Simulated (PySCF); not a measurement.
Correlation energy of Po²⁺ (polonium, charge +2)

[Xe] 4f14 5d10 6s2 6p1 6d1, one real determinant (an excited configuration). Calculation: PySCF 2.14, in aug-cc-pwCVTZ-PP with ECP60MDF; a scalar-relativistic core potential. Frozen: 5s2 5p6 5d10; 4 electrons correlated.

MP2 pair energies summed by pair of shells (mhartree):

```tsv
pair	energy	share (%)
6s-6s	-17.01	33.8
6s-6d	-15.80	31.4
6s-6p	-13.81	27.4
6p-6d	-3.73	7.4
```

Total MP2 correlation energy: -50.36 mhartree.

Same-spin part -9.74 and opposite-spin part -40.62 mhartree; SCS-MP2 scales them by 1/3 and 6/5 to -51.99 mhartree.

The reference is one real determinant that mixes LS terms of this configuration.
